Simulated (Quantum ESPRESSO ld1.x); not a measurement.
The protactinium ion Pa15+, configuration [Xe] 4f14 5d8 (the NIST ground configuration).

All-electron calculation, scalar-relativistic Kohn-Sham, LDA (Slater exchange, VWN5 correlation), spin-polarised, spherical densities, point nucleus; open shells are filled with parallel spins first. Program: ld1.x of Quantum ESPRESSO 7.5.

Energy parts (hartree):
part                      energy
total                 -27126.375
kinetic                31799.735
electron-nucleus      -67856.379
Hartree                 9369.671
exchange-correlation    -439.402

Orbitals (lengths in bohr, moments of r in powers of bohr; r(max) is where P^2 peaks; r(90%) holds 90 % of the orbital's charge):
| orbital | occ. | eigenvalue (hartree) | <r^2> | r(90%) | <r> | r(max) |
|---|---|---|---|---|---|---|
| 1s up | 1 | -4161.43 | 0.0002697 | 0.0257 | 0.01387 | 0.0083 |
| 1s down | 1 | -4161.43 | 0.0002697 | 0.0257 | 0.01387 | 0.0083 |
| 2s up | 1 | -782.827 | 0.004037 | 0.0909 | 0.05824 | 0.049 |
| 2s down | 1 | -782.811 | 0.004037 | 0.0909 | 0.05824 | 0.049 |
| 2p up | 3 | -654.261 | 0.003592 | 0.0885 | 0.05414 | 0.042 |
| 2p down | 3 | -654.246 | 0.003592 | 0.0885 | 0.05414 | 0.042 |
| 3s up | 1 | -204.111 | 0.02586 | 0.221 | 0.1503 | 0.139 |
| 3s down | 1 | -204.102 | 0.02586 | 0.221 | 0.1503 | 0.139 |
| 3p up | 3 | -168.341 | 0.02764 | 0.231 | 0.1543 | 0.141 |
| 3p down | 3 | -168.331 | 0.02763 | 0.231 | 0.1543 | 0.141 |
| 3d up | 5 | -136.850 | 0.02298 | 0.217 | 0.1402 | 0.116 |
| 3d down | 5 | -136.837 | 0.02298 | 0.217 | 0.1402 | 0.116 |
| 4s up | 1 | -58.7163 | 0.1196 | 0.466 | 0.3257 | 0.309 |
| 4s down | 1 | -58.7002 | 0.1196 | 0.466 | 0.3256 | 0.309 |
| 4p up | 3 | -47.0128 | 0.1393 | 0.506 | 0.3503 | 0.329 |
| 4p down | 3 | -46.9966 | 0.1393 | 0.506 | 0.3503 | 0.329 |
| 4d up | 5 | -35.0912 | 0.1520 | 0.538 | 0.3635 | 0.335 |
| 4d down | 5 | -35.0725 | 0.1519 | 0.537 | 0.3634 | 0.335 |
| 4f up | 7 | -22.3893 | 0.1519 | 0.558 | 0.3602 | 0.290 |
| 4f down | 7 | -22.3693 | 0.1516 | 0.558 | 0.3599 | 0.290 |
| 5s up | 1 | -20.0937 | 0.5024 | 0.944 | 0.6712 | 0.640 |
| 5s down | 1 | -20.0252 | 0.5016 | 0.943 | 0.6705 | 0.640 |
| 5p up | 3 | -16.3760 | 0.6231 | 1.06 | 0.7465 | 0.710 |
| 5p down | 3 | -16.3001 | 0.6226 | 1.06 | 0.7461 | 0.710 |
| 5d up | 5 | -12.3483 | 0.8062 | 1.21 | 0.8466 | 0.794 |
| 5d down | 3 | -12.2704 | 0.8072 | 1.21 | 0.8470 | 0.794 |

The highest occupied level is 5d down at -333.89 eV. The density falls to 0.001 e/bohr^3 at r = 1.98 bohr. Summed over all electrons, <r^2> = 16.39 bohr^2, which gives a Langevin (diamagnetic) susceptibility term of -13 x 10^-6 cm^3/mol.

The calculation behind this took 0.88 s on one thread (processor not recorded).
